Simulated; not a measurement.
Values are calculated unless marked as measured or tabulated.
Isoelectronic series with 38 electrons, all held in the configuration [Kr] 5s2, which need not be the ground one along the series. Level of theory: Dirac Kohn-Sham, BLYP, spin-unpolarised, spherical densities, finite nucleus; Fermi nuclear charge, rms radius of each element as measured or else 0.836 A^(1/3) + 0.57 fm (a radial shooting solver on a logarithmic mesh with Libxc functionals). Total energies (hartree) and orbital eigenvalues (Ry):

| ion | E (hartree) | 5s1/2 | 4p3/2 | 4p1/2 |
|---|---|---|---|---|
| Sr | -3180.24908 | -0.24809 | -1.62898 | -1.71485 |
| Pd8+ | -5026.92871 | -7.36554 | -14.36500 | -14.77346 |
| Xe16+ | -7345.77004 | -20.52609 | -35.98849 | -37.13693 |
| Sm24+ | -10159.1194 | -39.44246 | -66.02522 | -68.59926 |
| Yb32+ | -13498.0056 | -64.25026 | -104.4548 | -109.5149 |
| Pt40+ | -17404.1378 | -95.23565 | -151.3610 | -160.4895 |
| Rn48+ | -21933.3806 | -132.8186 | -206.8804 | -222.3936 |
| Pu56+ | -27163.1015 | -177.5869 | -271.1858 | -296.4577 |
| No64+ | -33204.5240 | -230.3682 | -344.4784 | -384.4605 |
| Ds72+ | -40216.2755 | -292.3097 | -426.9844 | -489.0762 |

Run times: 10 timed runs behind this took 0.07 to 0.09 s of wall time each (median 0.07 s), on one thread (processor not recorded).
